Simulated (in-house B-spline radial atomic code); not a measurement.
Atomic self-consistent-field run: the francium ion Fr⁵⁺ (with a hole in an inner shell). Method: Dirac-Hartree-Fock, average of configuration, Fermi nucleus of rms radius 5.6951 fm. Calculated with an all-electron radial atomic-structure program (B-spline basis).

Command:
```bash
python run_scf.py task.json out
```
Settings (nuclear radius in fm, mass in u):
```
Z                87
configuration    1s2 2s1 2p6 3s2 3p6 3d10 4s2 4p6 4d10 4f14 5s2 5p6 5d10 6s2 6p3
hamiltonian      dirac
method           hf
spin_polarised   False
nucleus          fermi
rms_radius       5.6951
atomic_mass      223.01973
speed_of_light   137.035999084
```

Output (hartree, bohr):
```
 radial grid: 70 intervals, B-splines of order 8, outer radius 33.6842 bohr

 iter        energy (Eh)    residual
    1      -23605.615430    9.11e-01
    2      -23612.340280    3.13e-01
    3      -23614.415435    8.07e-02
    4      -23614.511104    2.54e-02
    5      -23614.520265    7.12e-03
    6      -23614.521259    2.39e-03
    7      -23614.521324    3.66e-04
    8      -23614.521326    3.29e-05
    9      -23614.521326    2.65e-06
   10      -23614.521326    2.06e-07

 total energy                    -23614.52133
 kinetic                           27921.7614
 electron-nucleus                 -59957.0464
 electron-electron                  8420.7636

 first-order corrections (not in the total)
   Gaunt                            32.3900
   retardation                      -3.4575
   frequency dependence             -0.7876
   self-energy                      25.1457
   Uehling                          -5.7727
   Wichmann-Kroll                    0.2881
   recoil                            0.0334

 orbital      occ     eigenvalue          <r>       <r^2>       <1/r>     <1/r^3>       r_max    small
 1s1/2      2.000     -3759.0728    0.0148016 0.000305666     111.265           -    0.008955  1.12e-01
 2s1/2      1.000      -702.5070    0.0614218  0.00454115     27.8777           -     0.05267  2.62e-02
 2p1/2      2.000      -675.2836    0.0499574  0.00314439     27.8482           -     0.03808  2.63e-02
 2p3/2      4.000      -567.1472    0.0594278  0.00430195       21.44     29113.6     0.04631  2.28e-02
 3s1/2      2.000      -178.7493     0.158486   0.0289232     10.3209           -      0.1477  9.11e-03
 3p1/2      2.000      -167.1499     0.149279   0.0260859     10.1807           -       0.137  8.98e-03
 3p3/2      4.000      -142.0602      0.16625   0.0321415     8.49121     7157.87      0.1532  7.95e-03
 3d3/2      4.000      -123.1172     0.143584   0.0241924     8.39395     1274.38      0.1181  7.84e-03
 3d5/2      6.000      -117.8296     0.148718   0.0258279     8.02987     1010.97      0.1226  7.56e-03
 4s1/2      2.000       -46.8668     0.346361    0.135478     4.39367           -      0.3293  3.21e-03
 4p1/2      2.000       -41.5363     0.345347     0.13574     4.28036           -      0.3255  3.10e-03
 4p3/2      4.000       -35.0578     0.378628    0.162869     3.71834     1843.63      0.3569  2.73e-03
 4d3/2      4.000       -26.3051     0.377034    0.163868     3.53727     305.092      0.3451  2.53e-03
 4d5/2      6.000       -25.0634     0.387597    0.172942     3.41035     236.362      0.3547  2.43e-03
 4f5/2      6.000       -13.3385     0.383084    0.172708     3.12031     56.4347      0.3061  2.08e-03
 4f7/2      8.000       -13.0270     0.388551    0.177528     3.07171     53.1607      0.3105  2.04e-03
 5s1/2      2.000       -11.7068     0.742741    0.616022      1.8823           -      0.6978  9.34e-04
 5p1/2      2.000        -9.6087     0.778172    0.679516     1.77202           -      0.7216  8.49e-04
 5p3/2      4.000        -8.1871     0.852268    0.814637     1.57296     385.273      0.7887  7.30e-04
 5d3/2      4.000        -4.9676     0.968607     1.06448     1.35655     51.2175      0.8642  5.65e-04
 5d5/2      6.000        -4.7542     0.997629     1.12869     1.30948     38.9705      0.8891  5.35e-04
 6s1/2      2.000        -3.2232      1.63386     2.96695    0.803979           -       1.516  2.29e-04
 6p1/2      1.000        -2.6265      1.78938     3.56461    0.727934           -        1.65  1.93e-04
 6p3/2      2.000        -2.3650      1.95054     4.22773    0.657148     70.3647       1.805  1.64e-04
```

Run time, properties included: 1.6 s on 1 thread of Arm Neoverse V1, with other jobs on the host.

For the Dirac Hamiltonian the kinetic term is c α·p + (β - 1)c².
